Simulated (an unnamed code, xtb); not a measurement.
**Two conformers of CH5AlSe2**

Structure a: `C[Se][AlH][SeH]`, a singlet. Structure b: `C[Se][AlH][SeH]`, a singlet. Both are isolated molecules in the gas phase, relaxed with PBE0-D3(BJ)/def2-SVP.

a (Å):

```xyz
9

C    -0.9660    1.6145    1.4208
Al   -1.0110   -1.6754    1.7382
Se   -0.2809    0.2923    2.6970
Se   -2.2256   -1.7260   -0.2368
H    -2.0612    1.5751    1.3684
H    -0.5267    1.4617    0.4271
H    -0.6599    2.5972    1.8014
H    -0.6747   -3.0461    2.4483
H    -2.2169   -0.2634   -0.3931
```

b (Å):

```yaml
atoms:
  - { symbol: C, position_ang: [-0.8960, -0.9598, -2.1748] }
  - { symbol: Al, position_ang: [1.5631, -0.3313, -0.1768] }
  - { symbol: Se, position_ang: [0.8263, -1.8175, -1.7721] }
  - { symbol: Se, position_ang: [3.6301, -0.7307, 0.7914] }
  - { symbol: H, position_ang: [-1.0454, -0.0551, -1.5715] }
  - { symbol: H, position_ang: [-1.6965, -1.6785, -1.9605] }
  - { symbol: H, position_ang: [3.4986, 0.4702, 1.6326] }
  - { symbol: H, position_ang: [-0.9081, -0.6956, -3.2394] }
  - { symbol: H, position_ang: [0.6711, 0.9140, 0.2290] }
```

**Question.** Estimate which is lower in electronic energy at CCSD(T)/def2-SVP + ΔMP2/def2-TZVPP, and by roughly how much.

**Answer.** Too close to call at this level: CCSD(T)/def2-SVP + ΔMP2/def2-TZVPP gives E(b) − E(a) = +0.57 kcal/mol.

Level by level:

```
                             level              geometry  E(b) − E(a) (kcal/mol)  departure from the last row (kcal/mol)  job, with rough time for the two
              PBE0-D3(BJ)/def2-SVP  PBE0-D3(BJ)/def2-SVP                     +0.63                                   +0.06             optimisation, 1.9 min
                       HF/def2-SVP  PBE0-D3(BJ)/def2-SVP                     +0.11                                   −0.46           part of the CCSD(T) run
                      MP2/def2-SVP  PBE0-D3(BJ)/def2-SVP                     +0.63                                   +0.06           part of the CCSD(T) run
                  CCSD(T)/def2-SVP  PBE0-D3(BJ)/def2-SVP                     +0.61                                   +0.04                      single point
CCSD(T)/def2-SVP + ΔMP2/def2-TZVPP  PBE0-D3(BJ)/def2-SVP                     +0.57                                                        single point, 40 s
```

The largest departure from CCSD(T)/def2-SVP + ΔMP2/def2-TZVPP is that of HF/def2-SVP, 0.46 kcal/mol. Levels run at GFN2-xTB geometries aren't shown. The last row adds to CCSD(T) the change of the MP2 difference between the two basis sets, here −0.04 kcal/mol.

With harmonic frequencies from PBE0-D3(BJ)/def2-SVP (ideal gas, rigid rotor, one conformer each, 298.15 K, 1 atm): on the last row, ΔE + ΔZPE = +0.38 kcal/mol. A mode under 50 cm⁻¹ makes harmonic enthalpies and free energies unreliable, so none is given.

The correlated steps freeze 24 core orbitals; the filled d shell of Se is correlated, in a basis made for valence electrons. Programs: unnamed code; the last row on 2 threads of Intel(R) Xeon(R) Platinum 8488C (Sapphire Rapids) on a shared host.
